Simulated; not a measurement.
Consider the substitution at a C–C bond: `C#CC(=C)[SiH3]` + H–F → `C=C(F)[SiH3]` + acetylene.

Computed with an electronic-structure code on PBE0-D4/def2-TZVP structures; ΔE is electronic, products minus reactants. CCSD(T)/CBS is the MP2 limit (def2-TZVPP, def2-QZVPP) plus CCSD(T) − MP2 in def2-TZVPP, frozen cores. This one scheme is used for every species. Functionals use def2-TZVPP.

| level | ΔE (kJ/mol) |
| --- | --- |
| r2SCAN-D4 | 70.5 |
| ωB97X-V | 61.1 |
| PBE | 68.8 |
| PBE0 | 73.0 |
| HF/def2-TZVPP | 56.4 |
| SCS-MP2/def2-TZVPP | 80.7 |
| MP2/def2-QZVPP | 93.9 |
| HF/CBS(def2) | 56.4 |

Task: What does CCSD(T)/CBS give? (An estimate is asked.)

Result: Computed: +78.4 kJ/mol. The listed levels differ from it by -7.9, -17.3, -9.6, -5.4, -22.0, 2.3, 15.5, -22.0 kJ/mol.

Largest T1 diagnostic among the species: 0.013.

From PBE to PBE0 (25 % exact exchange), in def2-TZVPP and without D4, ΔE moves by +4.2 kJ/mol. The D4 term adds +9.0 kJ/mol with B3LYP and +5.1 kJ/mol with PBE0; it sums over pairs of atoms, weighted by their polarisabilities, and B3LYP, whose exchange is more repulsive, gets the larger term. In def2-TZVPP, CCSD(T) changes the Hartree–Fock value by +19.2 kJ/mol (the triples alone add +3.4 kJ/mol) and MP2 changes it by +35.9 kJ/mol.

B3LYP here is the variant with VWN-RPA as its local correlation; programs differ in this.

CCSD(T)/CBS has its own doubt, a few kJ/mol and more with outer-core shells, so smaller differences from it don't rank the levels.

Wall-clock times of runs on species here (2 to 11 atoms): PBE0-D4/def2-TZVPP single point (4 runs), 0.15 to 2.3 s each; wB97X-V/def2-TZVPP single point (4 runs), 0.4 to 7 s each; PBE0-D4/def2-TZVP relaxation (4 runs), 0.76 to 22 s each; CCSD(T)/def2-TZVPP single point (4 runs), 0.25 to 56 s each. They ran on 2 to 4 threads of Arm Neoverse V2 or Intel Xeon 6975P-C (where recorded). Some hosts were shared with other jobs. The program was a development build.
